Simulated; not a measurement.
Energy profile

The step: CH₆OSi ([CH3][O][SiH3]) + CH₄ → C₂H₈OSi (CO[SiH2]C) + H₂; bonds formed: Si1–C8, H2–H7; bonds broken: Si1–H2, H7–C8 (atoms numbered as in the saddle structure below).

Si1  (-0.452, 0.500, 0.030)
H2  (1.100, -0.249, 0.144)
O3  (-1.034, -0.837, 0.803)
C4  (-0.369, -1.616, 1.765)
H5  (-1.733, 0.788, -0.674)
H6  (-0.010, 1.633, 0.875)
H7  (0.966, 0.302, -0.752)
C8  (0.491, 1.123, -1.815)
H9  (0.680, -1.789, 1.495)
H10  (-0.875, -2.581, 1.835)
H11  (-0.396, -1.134, 2.747)
H12  (-0.002, 0.527, -2.584)
H13  (1.557, 1.203, -2.066)
H14  (0.075, 2.131, -1.800)
(Å)

Electronic energies by CCSD(T) at an estimated basis limit (MP2 extrapolated from triple and quadruple zeta, plus CCSD(T) − MP2 in triple zeta), on PBE0-D4/def2-TZVP structures; C$_{2}$H$_{10}$OSi, closed shell; no counterpoise correction. Computed with an electronic-structure code (basis: def2-TZVPP and def2-QZVPP); correlated methods freeze the cores. Extrapolation: Hartree–Fock as exp(−7.88 √X), correlation as X^−2.97.

(1) Give the profile in kJ/mol, counted from the separated reactants. (An estimate is asked for; the value comes from the calculation.)

T1 diagnostic: at most 0.012.

Results:

(1) Computed:
| point | kJ/mol |
| --- | --- |
| separated: CH$_{6}$OSi (linked as [CH3][O][SiH3]; Si1, H2, O3, C4, H5, H6, H9, H10, H11; singlet) + CH$_{4}$ (H7, C8, H12, H13, H14; singlet) | 0.0 |
| start structure | -4.2 |
| saddle | 298.5 |
| end structure | 14.4 |
| separated: C$_{2}$H$_{8}$OSi (linked as [CH3][O][SiH2][CH3]; Si1, O3, C4, H5, H6, C8, H9, H10, H11, H12, H13, H14; singlet) + H$_{2}$ (H2, H7; singlet) | 18.0 |

For scale, one of the runs: CCSD(T)/def2-TZVPP, 275 basis functions, launched by `dft run in.yaml --threads 8 --pin off --events-out ev --progress --plain --max-ram 19148MiB`. The run took 27 s on 8 CPU threads of an Intel Xeon 6975P-C (shared host), with 8.3 GiB of host memory at its peak.
